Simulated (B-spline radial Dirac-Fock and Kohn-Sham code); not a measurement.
# Electron momentum distribution of Sg⁶³⁺: Compton profiles

System: the Sg⁶³⁺ ion, [Kr] 4d7 (predicted ground configuration).

Level of theory: the impulse approximation on Dirac-Fock orbitals of the configuration average with a finite nucleus; a B-spline atomic structure program. pz is in atomic units of momentum; subshell profiles are per electron, for a selection of subshells; open shells are spread over both j values by their weights.

```csv
pz,J total,J 4p1/2,J 4p3/2,J 4d5/2
4,1.257,0.0475,0.0508,0.0416
5,1.187,0.0437,0.0451,0.0407
7,1.014,0.0323,0.0298,0.0361
10,0.7466,0.0147,0.0113,0.0228
15,0.4636,0.00476,0.00581,0.00556
20,0.3157,0.00435,0.00427,0.00267
30,0.1520,0.00116,0.000655,0.00192
40,0.07885,0.000294,0.000439,0.000709
60,0.02734,0.000231,0.000226,7.31e-05
100,0.007036,5.83e-05,2.38e-05,1.75e-06
```

Question: What is the peak value J(0), and which subshell contributes most to it?

Answer: J(0) = 1.379. The 4p3/2 subshell gives the largest part, 16 %.

Mean momentum ⟨p⟩ by subshell (a.u.): 1s1/2 152, 2s1/2 53.6, 2p1/2 68.5, 2p3/2 49.0, 3s1/2 25.9, 3p1/2 30.7, 3p3/2 25.0, 3d3/2 29.8, 3d5/2 28.4, 4s1/2 15.3, 4p1/2 17.2, 4p3/2 15.1, 4d3/2 17.1, 4d5/2 16.5.

Values without a named source are computed, but for edge energies of neutral atoms, which are taken from tables.
